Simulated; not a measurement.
The numbers below are computed, except where a source is named.
The caesium ion Cs30+, configuration [Ar] 3d7 (the NIST ground configuration). Level of theory: Dirac Kohn-Sham, PBE, spin-unpolarised, spherical densities, finite nucleus; open shells fill j = l - 1/2 first; Fermi nuclear charge, rms radius 4.8041 fm (a radial shooting solver on a logarithmic mesh with Libxc functionals).

Normalised radial functions P(r) = r R(r) (large component), r in bohr:

```
   r/bohr * 3p1/2 (the largest magnitude, 2.07, reaches the edge; | marks zero)
 0.001475                             *
 0.002114                             *
 0.003055                             |*
 0.004378                             |*
 0.006275                             |*
 0.008995                             | *
  0.01289                             |   *
  0.01863                             |      *
   0.0267                             |         *
  0.03827                             |             *
  0.05485                             |               *
  0.07862                             |            *
   0.1136                             |*
   0.1628             *               |
   0.2334  *                          |
   0.3345      *                      |
   0.4794                   *         |
   0.6872                           * |
   0.9929                             *
    1.423                             *
```

3p1/2: eigenvalue -2117.5 eV, 1 radial node at r = 0.116 bohr, <r> = 0.276 bohr, 90 % of the charge inside 0.412 bohr.

Run time: the calculation behind this took 0.1 s (wall time) on one thread (processor not recorded).
